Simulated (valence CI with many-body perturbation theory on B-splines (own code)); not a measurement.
**Ladder of approximations for Lr72+**

Computed by relativistic CI+MBPT: three valence electrons over a frozen Dirac-Fock core [Ar] 3d10, radial functions for each j: 11 s, 11 p, 9 d, 7 f, 5 g, 2 h, 1 i, with the one-electron correlation potential Σ1 (screened to all orders), the two-electron term Σ2, the three-electron term Σ3, Breit, model QED; selected single and double excitations, second order for the rest (own B-spline code, finite nucleus).

The last digits are not significant, and no measured levels were compared; by estimate large intervals hold to a few tenths of a per cent, small ones and those within an open d or f shell to about a per cent.

Each rung adds one term. CI alone is the Dirac-Coulomb CI over the frozen core; QED comes last and gives the full result, which names the levels. Energies are above (4s^2 4p1/2) J=1/2 on the same rung, in Ry.

Levels are named by their leading jj configuration (3d3/2^4 stands for four electrons in 3d with j = 3/2), which in mixed levels can hold well under half, so a name can repeat and another be missing. Letters in brackets count levels of one name in rising energy.

```tsv
Level	CI alone	+ Σ1	+ Σ2	+ Σ3	+ Breit	Full
(4s 4p1/2^2) J=1/2	13.48	13.46	13.46	13.46	13.78	13.44
(4s^2 4p3/2) J=3/2	43.87	43.93	43.95	43.95	43.48	43.49
(4s 4p1/2 4p3/2) J=3/2 [a]	55.59	55.62	55.69	55.69	55.54	55.21
(4s 4p1/2 4p3/2) J=5/2	56.69	56.72	56.76	56.76	56.59	56.26
(4s 4p1/2 4p3/2) J=3/2 [b]	58.05	58.08	58.08	58.08	57.90	57.59
(4s 4p1/2 4p3/2) J=1/2	58.28	58.31	58.28	58.28	58.13	57.80
(4s^2 4d3/2) J=3/2	64.11	64.13	64.07	64.07	63.58	63.47
(4p1/2^2 4p3/2) J=3/2	71.46	71.48	71.45	71.46	71.60	70.95
(4s^2 4d5/2) J=5/2	72.36	72.40	72.36	72.36	71.73	71.65
(4s 4p1/2 4d3/2) J=3/2 [a]	74.73	74.73	74.78	74.78	74.60	74.17
(4s 4p1/2 4d3/2) J=5/2	75.79	75.79	75.82	75.82	75.61	75.19
(4s 4p1/2 4d3/2) J=1/2	77.38	77.38	77.32	77.32	77.15	76.72
(4s 4p1/2 4d3/2) J=3/2 [b]	77.71	77.71	77.65	77.65	77.47	77.04
(4s 4p1/2 4d5/2) J=5/2 [a]	84.21	84.23	84.23	84.23	83.91	83.50
(4s 4p1/2 4d5/2) J=7/2	85.09	85.11	85.09	85.09	84.74	84.34
(4s 4p1/2 4d5/2) J=5/2 [b]	85.76	85.78	85.75	85.75	85.43	85.02
(4s 4p1/2 4d5/2) J=3/2	85.94	85.96	85.91	85.91	85.61	85.19
(4p1/2^2 4d3/2) J=3/2	90.19	90.17	90.16	90.16	90.30	89.53
(4s^2 4f5/2) J=5/2	92.58	92.61	92.57	92.57	91.86	91.77
(4s^2 4f7/2) J=7/2	95.35	95.40	95.36	95.35	94.56	94.47
(4p1/2^2 4d5/2) J=5/2	99.51	99.52	99.46	99.46	99.43	98.71
(4s 4p3/2^2) J=5/2	100.04	100.12	100.18	100.19	99.58	99.24
(4s 4p3/2^2) J=1/2	102.05	102.14	102.16	102.16	101.55	101.23
(4s 4p3/2^2) J=3/2	102.43	102.51	102.49	102.49	101.87	101.55
(4s 4p1/2 4f5/2) J=5/2 [a]	104.30	104.31	104.31	104.31	103.93	103.49
(4s 4p1/2 4f5/2) J=7/2	105.22	105.23	105.20	105.20	104.79	104.36
(4s 4p1/2 4f5/2) J=5/2 [b]	105.76	105.77	105.74	105.74	105.35	104.92
(4s 4p1/2 4f5/2) J=3/2	105.82	105.83	105.79	105.79	105.41	104.98
(4s 4p1/2 4f7/2) J=7/2 [a]	107.26	107.29	107.29	107.29	106.82	106.40
(4s 4p1/2 4f7/2) J=9/2	108.20	108.23	108.21	108.21	107.70	107.28
(4s 4p1/2 4f7/2) J=7/2 [b]	108.47	108.50	108.48	108.47	107.99	107.56
```

**Question.** How does the ionisation energy move along the ladder, and which term matters most?

**Answer.** CI alone 6037.7, + Σ1 6040.2, + Σ2 6040.5, + Σ3 6040.4, + Breit 6028.5, + QED 6027.5 eV. The largest step is Breit, -11.9 eV. NIST lists 6030 ± 70 eV (theoretical).

Cost: the run behind this needed 1.9 min (wall time) on one thread of Arm Neoverse V1. The host was shared with other jobs, which can slow a run.
